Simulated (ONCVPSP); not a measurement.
# At: one change to an ONCV potential, before and after

| Quantity | Value |
| --- | --- |
| Element | At |
| Generator | ONCVPSP 4.0.1 |
| Type | optimised norm-conserving Vanderbilt (ONCV) |
| Functional | PBEsol |
| Relativity | scalar-relativistic |
| Frozen core | [Xe] 4f14 |
| Valence charge | 17 |
| Reference configuration | 5d10 6s1.75 6p5.25 |
| Partial waves | 6s: rc 1.80 bohr, ncon 3, nbas 8, qcut 2.8 1/bohr, 2 projectors, debl 1.2 Ha; 6p: rc 1.75 bohr, ncon 4, nbas 8, qcut 3.8 1/bohr, 2 projectors, debl 0.7 Ha; 5d: rc 1.20 bohr, ncon 4, nbas 8, qcut 6.7 1/bohr, 1 projector |
| Local potential | polynomial inside 0.95 bohr (lpopt 5, dvloc0 4 Ha) |
| Core correction | none |

Change: s: rc 1.2.

Cutoffs: the cutoffs (Ha) at which the residual kinetic energy of the hardest occupied pseudo-wave falls to 1 and 0.1 mHa per electron; they do not see the model core or the augmentation charge, which bear on the density cutoff. Errors are all-electron minus pseudo energies relative to the spin-unpolarised reference configuration.

Predict the effect on cutoff, ghosts and configuration errors.

The potential gets harder (56 Ha and 138 Ha → 172 Ha and 262 Ha); both files keep a bound ghost (p, s); of the 4 tests that both files solve, the error grows in 0 and shrinks in 2 by more than 15 % and 0.3 meV (median size 14.9 → 12.1 meV). A smaller radius makes the pseudo-wave follow the all-electron one further in, where it bends more sharply, so more plane waves are needed.

```csv
quantity,base,changed
"cutoff, loose",56 Ha,172 Ha
"cutoff, tight",138 Ha,262 Ha
loose cutoff by channel,"s 56 Ha, p 35 Ha, d 47 Ha","s 172 Ha, p 35 Ha, d 47 Ha"
bound ghosts,"s, p","s, p"
GHOST(+) flags under 300 eV,s at 108.1 eV,none
"error for 5d10 6s2 6p5, meV [ΔE -3.20 eV]",-2.0,+0.7
"error for 5d10 6s2 6p4, meV [ΔE 7.32 eV]",-8.6,-5.7
"error for 5d10 6s2 6p3, meV [ΔE 26.08 eV]",-21,-19
"error for 5d9 6s2 6p6, meV [ΔE 31.51 eV]",-173,-193
p: phases at 1.77 bohr within 0.05 rad from the reference energy up to (Ha; the scan ends near 5),to the end of the scan,to the end of the scan
d: phases at 1.22 bohr within 0.05 rad from the reference energy up to (Ha; the scan ends near 5),4.7,4.7
```

 A true bound ghost makes a file unfit for plane-wave use even where its test errors are small: the radial tests pick states by their node count and pass the ghost by.

Run times: of two timed runs behind this, the shorter took 4.6 s of wall time and the longer 4.9 s, on one thread (processor not recorded).
